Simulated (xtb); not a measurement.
xtb input (GFN2-xTB):

```bash
xtb mol.xyz --gfn 2 --sp --chrg 1 --uhf 1
```
mol.xyz:
```
6

B      0.00046236     0.01056595     0.81325036
B     -0.00046236    -0.01056595    -0.81325036
H      1.01413362     0.01099510     1.44912932
H     -1.01248534     0.02667211     1.45007783
H      0.00700754     0.99439047    -1.46277208
H     -0.00865582    -1.03205767    -1.43643507
```

Output:

```
           -------------------------------------------------
          |                Calculation Setup                |
           -------------------------------------------------

           -------------------------------------------------
          |                 G F N 2 - x T B                 |
           -------------------------------------------------

        Reference                      10.1021/acs.jctc.8b01176
      * Hamiltonian:
        H0-scaling (s, p, d)           1.850000    2.230000    2.230000
        zeta-weighting                 0.500000
      * Dispersion:
        s8                             2.700000
        a1                             0.520000
        a2                             5.000000
        s9                             5.000000
      * Repulsion:
        kExp                           1.500000    1.000000
        rExp                           1.000000
      * Coulomb:
        alpha                          2.000000
        third order                    shell-resolved
        anisotropic                    true
        a3                             3.000000
        a5                             4.000000
        cn-shift                       1.200000
        cn-exp                         4.000000
        max-rad                        5.000000

          ...................................................
          :                      SETUP                      :
          :.................................................:
          :  # basis functions                  12          :
          :  # atomic orbitals                  12          :
          :  # shells                            8          :
          :  # electrons                         9          :
          :  max. iterations                   250          :
          :  Hamiltonian                  GFN2-xTB          :
          :  restarted?                      false          :
          :  GBSA solvation                  false          :
          :  PC potential                    false          :
          :  electronic temp.          300.0000000     K    :
          :  accuracy                    1.0000000          :
          :  -> integral cutoff          0.2500000E+02      :
          :  -> integral neglect         0.1000000E-07      :
          :  -> SCF convergence          0.1000000E-05 Eh   :
          :  -> wf. convergence          0.1000000E-03 e    :
          :  Broyden damping             0.4000000          :
          :  net charge                          1          :
          :  unpaired electrons                  1          :
          ...................................................

 iter      E             dE          RMSdq      gap      omega  full diag
   1     -3.9156233 -0.391562E+01  0.159E+01    3.45       0.0  T
   2     -3.9724347 -0.568114E-01  0.983E+00    3.35       1.0  T
   3     -3.9775709 -0.513618E-02  0.112E+00    3.51       1.0  T
   4     -3.9776004 -0.294648E-04  0.666E-01    3.52       1.0  T
   5     -3.9776326 -0.322630E-04  0.564E-02    3.52       1.0  T
   6     -3.9776350 -0.240715E-05  0.249E-02    3.51       1.6  T
   7     -3.9776361 -0.103605E-05  0.245E-02    3.52       1.7  T
   8     -3.9776390 -0.293571E-05  0.345E-04    3.52     118.5  T
   9     -3.9776390  0.507151E-09  0.349E-04    3.52     116.9  T
  10     -3.9776390 -0.736636E-09  0.104E-05    3.52    3943.5  T

   *** convergence criteria satisfied after 10 iterations ***

         #    Occupation            Energy/Eh            Energy/eV
      -------------------------------------------------------------
         1        2.0000           -0.7679459             -20.8969
         2        2.0000           -0.7384714             -20.0948
         3        2.0000           -0.6959260             -18.9371
         4        2.0000           -0.6959259             -18.9371
         5        1.0000           -0.6741637             -18.3449 (HOMO)
         6                         -0.5449750             -14.8295 (LUMO)
         7                         -0.5449748             -14.8295
         8                          0.0493049               1.3417
         9                          0.0493050               1.3417
        10                          0.0582027               1.5838
       ...                                ...                  ...
        12                          0.1646424               4.4801
      -------------------------------------------------------------
                  HL-Gap            0.1291887 Eh            3.5154 eV
             Fermi-level           -0.6471425 Eh          -17.6096 eV

 SCC (total)                   0 d,  0 h,  0 min,  0.004 sec
 SCC setup                      ...        0 min,  0.000 sec (  5.033%)
 Dispersion                     ...        0 min,  0.000 sec (  1.322%)
 classical contributions        ...        0 min,  0.000 sec (  0.909%)
 integral evaluation            ...        0 min,  0.000 sec ( 10.276%)
 iterations                     ...        0 min,  0.002 sec ( 58.527%)
 molecular gradient             ...        0 min,  0.001 sec ( 16.798%)
 printout                       ...        0 min,  0.000 sec (  6.595%)

         :::::::::::::::::::::::::::::::::::::::::::::::::::::
         ::                     SUMMARY                     ::
         :::::::::::::::::::::::::::::::::::::::::::::::::::::
         :: total energy              -3.929874503721 Eh    ::
         :: gradient norm              0.028959189673 Eh/a0 ::
         :: HOMO-LUMO gap              3.515404666768 eV    ::
         ::.................................................::
         :: SCC energy                -3.977638889225 Eh    ::
         :: -> isotropic ES            0.131919515206 Eh    ::
         :: -> anisotropic ES         -0.012143359982 Eh    ::
         :: -> anisotropic XC          0.001559896594 Eh    ::
         :: -> dispersion             -0.000763525420 Eh    ::
         :: repulsion energy           0.047764385504 Eh    ::
         :: add. restraining           0.000000000000 Eh    ::
         :: total charge               1.000000000023 e     ::
         :::::::::::::::::::::::::::::::::::::::::::::::::::::

           -------------------------------------------------
          |                Property Printout                |
           -------------------------------------------------

    * Orbital Energies and Occupations

         #    Occupation            Energy/Eh            Energy/eV
      -------------------------------------------------------------
         1        2.0000           -0.7679459             -20.8969
         2        2.0000           -0.7384714             -20.0948
         3        2.0000           -0.6959260             -18.9371
         4        2.0000           -0.6959259             -18.9371
         5        1.0000           -0.6741637             -18.3449 (HOMO)
         6                         -0.5449750             -14.8295 (LUMO)
         7                         -0.5449748             -14.8295
         8                          0.0493049               1.3417
         9                          0.0493050               1.3417
        10                          0.0582027               1.5838
        11                          0.0974054               2.6505
        12                          0.1646424               4.4801
      -------------------------------------------------------------
                  HL-Gap            0.1291887 Eh            3.5154 eV
             Fermi-level           -0.6471425 Eh          -17.6096 eV

     #   Z          covCN         q      C6AA      α(0)
     1   5 B        2.824     0.242    17.669     7.021
     2   5 B        2.824     0.242    17.669     7.021
     3   1 H        0.928     0.129     1.542     1.942
Note: The following floating-point exceptions are signalling: IEEE_DENORMAL
normal termination of xtb
     4   1 H        0.928     0.129     1.542     1.942
     5   1 H        0.928     0.129     1.542     1.942
     6   1 H        0.928     0.129     1.542     1.942

 Mol. C6AA /au·bohr⁶  :        178.732767
 Mol. C8AA /au·bohr⁸  :       4944.512163
 Mol. α(0) /au        :         21.809673

Wiberg/Mayer (AO) data.
largest (>0.10) Wiberg bond orders for each atom

 ---------------------------------------------------------------------------
     #   Z sym  total        # sym  WBO       # sym  WBO       # sym  WBO
 ---------------------------------------------------------------------------
     1   5 B    2.943 --     2 B    1.007     3 H    0.868     4 H    0.868
     2   5 B    2.943 --     1 B    1.007     6 H    0.868     5 H    0.868
     3   1 H    0.981 --     1 B    0.868
     4   1 H    0.981 --     1 B    0.868
     5   1 H    0.981 --     2 B    0.868
     6   1 H    0.981 --     2 B    0.868
 ---------------------------------------------------------------------------

Topologies differ in total number of bonds
Writing topology from bond orders to xtbtopo.mol

molecular dipole:
                 x           y           z       tot (Debye)
 q only:       -0.000       0.000      -0.000
   full:       -0.000       0.000      -0.000       0.000
molecular quadrupole (traceless):
                xx          xy          yy          xz          yz          zz
 q only:       -2.035       0.000      -2.034       0.003       0.079       4.069
  q+dip:       -2.825       0.000      -2.824       0.005       0.110       5.649
   full:       -2.006       0.000      -2.005       0.003       0.078       4.011

           -------------------------------------------------
          | TOTAL ENERGY               -3.929874503721 Eh   |
          | GRADIENT NORM               0.028959189673 Eh/α |
          | HOMO-LUMO GAP               3.515404666768 eV   |
           -------------------------------------------------

------------------------------------------------------------------------
------------------------------------------------------------------------
 total:
 SCF:
```
